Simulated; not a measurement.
Reactions of C4H8O, SMILES `C=C(C)OC`.

Computed with an electronic-structure code on PBE0-D4/def2-TZVP structures; ΔE is electronic, products minus reactants. CCSD(T)/CBS adds triple-zeta CCSD(T) − MP2 to the extrapolated MP2 energy (def2 sets, frozen cores). This one scheme is used for every species. Functionals use def2-TZVPP. Triplets are unrestricted, without spin–orbit coupling. Elements past krypton have def2 core potentials. For I outer-core shells are correlated without core-valence functions, which leaves a few kJ/mol of doubt a bond. One conformer a species, not always the lowest.

```
                                   reaction  CCSD(T)/CBS(def2) (kcal/mol)
                     `C=C(C)OC` → `OCC1CC1`                           4.3
                     `C=C(C)OC` → `OC1CCC1`                           0.2
                   `C=C(C)OC` → `CC1(C)CO1`                           3.4
 `C=C(C)OC` → `[CH2]` (triplet) + `C=C(C)O`                             ?
                     `C=C(C)OC` → `C1CCOC1`                             ?
   `C=C(C)OC` → `C=COC` + `[CH2]` (triplet)                         109.0
                      `C=C(C)OC` → `C=COCC`                           1.9
`C=C(C)OC` + `OB(F)F` → `COB(F)F` + `C=COC`                             ?
                    `C=C(C)OC` → `CCC(C)=O`                         -20.8
        `C=C(C)OC` + HI → `C=C(C)I` + CH₃OH                           0.4
```

(1) Fill in the missing values. (Best estimate.)

Largest T1 diagnostic: 0.013, for `CCC(C)=O`.

Results:

(1) The calculation gave: `C=C(C)OC` → `[CH2]` (triplet) + `C=C(C)O`: +94.4 kcal/mol; `C=C(C)OC` → `C1CCOC1`: -9.5 kcal/mol; `C=C(C)OC` + `OB(F)F` → `COB(F)F` + `C=COC`: +18.0 kcal/mol.

Wall-clock times of runs on species here (2 to 13 atoms): PBE0-D4/def2-TZVPP single point (15 runs), 0.35 to 3 s each; PBE0-D4/def2-TZVP relaxation (15 runs), 2 to 45 s each; CCSD(T)/def2-TZVPP single point (15 runs), 0.8 s to 3.5 min each; PBE0-D4/def2-TZVP vibrational analysis (12 runs), 1.9 s to 2.9 min each. They ran on 2 to 4 threads of various AMD EPYC, Arm Neoverse and Intel Xeon processors (where recorded). Some hosts were shared, and the program was a development build.
